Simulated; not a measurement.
`C=C[Si](N)(O)Cl` + `CC(C)(C)N` → `N[Si](N)(O)Cl` + `C=CC(C)(C)C`  (formal exchange of groups at the Si–C bond)

Isolated molecules relaxed with PBE0-D4/def2-TZVP; ΔE leaves out vibrations. CCSD(T)/CBS adds triple-zeta CCSD(T) − MP2 to the extrapolated MP2 energy (def2 sets, frozen cores). DFT in def2-TZVPP. One conformer a species, not always the lowest.

```csv
level,ΔE (kJ/mol)
PBE0-D4,-100.0
MP2/def2-TZVPP,-108.5
```

Question: What does CCSD(T)/CBS give? (Best estimate.)

Answer: Computed: -103.4 kJ/mol. The listed levels differ from it by 3.4, -5.1 kJ/mol.

Largest T1 diagnostic among the species: 0.011.

From PBE to PBE0 (25 % exact exchange), in def2-TZVPP and without D4, ΔE moves by −5.1 kJ/mol.

CCSD(T)/CBS has its own doubt, a few kJ/mol and more with outer-core shells, so smaller differences from it don't rank the levels.

Wall times of runs on species here: PBE0-D4/def2-TZVP vibrational analysis (2 runs), 53 s to 5.1 min each. They ran on 4 threads of AMD EPYC 9R45 (where recorded). Some shared hosts; development build.
